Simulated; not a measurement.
W2+, configuration [Kr] 4d10 4f14 5s2 5p5.5 5d4 5f0.5 (fractional occupations, a model configuration).

All-electron calculation, Dirac Kohn-Sham, PBE, spin-unpolarised, spherical densities, finite nucleus; open shells fill j = l - 1/2 first; Fermi nuclear charge, rms radius 5.3658 fm. Program: a radial shooting solver on a logarithmic mesh with Libxc functionals.

Energy parts (hartree):
part                       energy
total                 -16161.5168
kinetic                18199.9724
electron-nucleus      -40308.3032
Hartree                 6271.2461
exchange-correlation    -324.4321

Orbitals (lengths in bohr, moments of r in powers of bohr):
orbital  occ.  eigenvalue (hartree)      <r^2>  small-component weight
1s1/2       2             -2550.145  0.0004632                7.79e-02
2s1/2       2             -440.5020   0.007063                1.76e-02
2p1/2       2             -421.3651   0.005042                1.77e-02
2p3/2       4             -371.6541   0.006242                1.60e-02
3s1/2       2             -102.0300    0.04613                5.81e-03
3p1/2       2             -93.48569    0.04232                5.75e-03
3p3/2       4             -82.73647    0.04891                5.26e-03
3d3/2       4             -68.31717    0.03792                5.14e-03
3d5/2       6             -65.97943    0.03973                5.01e-03
4s1/2       2             -21.65187     0.2283                1.91e-03
4p1/2       2             -18.10437     0.2355                1.82e-03
4p3/2       4             -15.61365     0.2708                1.63e-03
4d3/2       4              -9.77972     0.2954                1.44e-03
4d5/2       6              -9.32071     0.3088                1.39e-03
5s1/2       2              -3.64707      1.275                4.29e-04
5p1/2       2              -2.59230      1.550                3.54e-04
5p3/2     3.5              -2.22649      1.826                3.03e-04
4f5/2       6              -2.02285     0.4535                9.83e-04
4f7/2       8              -1.94046     0.4687                9.62e-04
5d3/2       4              -0.86994      3.688                1.54e-04
5d5/2       0              -0.83654      3.906                1.45e-04
6s1/2       0              -0.78676      8.263                7.28e-05
6p1/2       0              -0.57104      11.76                5.19e-05
6p3/2       0              -0.52706      13.55                4.59e-05
6d3/2       0              -0.29222      31.54                2.31e-05
6d5/2       0              -0.28810      32.52                2.27e-05
5f5/2     0.5              -0.20678      40.06                1.01e-05
5f7/2       0              -0.20660      40.19                1.01e-05

The highest occupied level is 5f5/2 at -5.627 eV. The configuration is held as typed, so some empty levels lie below it. The density falls to 0.001 e/bohr^3 at r = 3.80 bohr. The electron density at the nucleus is 1.424e+06 e/bohr^3.

Cost: the run behind this needed 0.22 s of wall time on one thread (processor not recorded).
